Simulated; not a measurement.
Q: All-electron atom: Rg I in [Rn] 5f14 6d10 7s1 (a chosen configuration; the ground configuration is not known). Calculated with a radial shooting solver on a logarithmic mesh with Libxc functionals: scalar-relativistic Kohn-Sham, r2SCAN, spin-unpolarised, spherical densities, finite nucleus; meta-GGA in the generalised Kohn-Sham scheme; Fermi nuclear charge, rms radius 6.05 fm (estimated from 0.836 A^(1/3) + 0.57 fm). Some entries of the table are withheld. Estimate them.

| orbital | occ. | eigenvalue (hartree) | <r> (bohr) |
|---|---|---|---|
| 1s | 2 | -6896.643 | 0.009981 |
| 2s | 2 | -1399.065 | (1) |
| 2p | 6 | -1058.002 | 0.04205 |
| 3s | 2 | -374.4828 | 0.1093 |
| 3p | 6 | -283.1759 | 0.1187 |
| 3d | 10 | -226.4816 | 0.1095 |
| 4s | 2 | -106.5057 | 0.2332 |
| 4p | 6 | -76.90007 | 0.2608 |
| 4d | 10 | -55.22965 | 0.2696 |
| 4f | 14 | -34.98378 | 0.2564 |
| 5s | 2 | -27.18307 | 0.4629 |
| 5p | 6 | (2) | 0.5338 |
| 5d | 10 | (3) | 0.6028 |
| 6s | 2 | -4.68562 | 0.9548 |
| 5f | 14 | -2.35202 | 0.7298 |
| 6p | 6 | -2.11003 | 1.203 |
| 7s | 1 | -0.31128 | (4) |
| 6d | 10 | (5) | 1.848 |

A: 
(1) 2s <r> (bohr): 0.04189
(2) 5p eigenvalue (hartree): -17.44035
(3) 5d eigenvalue (hartree): -9.57851
(4) 7s <r> (bohr): 2.553
(5) 6d eigenvalue (hartree): -0.24064

The run behind this took 0.22 s (wall time) on one thread (processor not recorded).
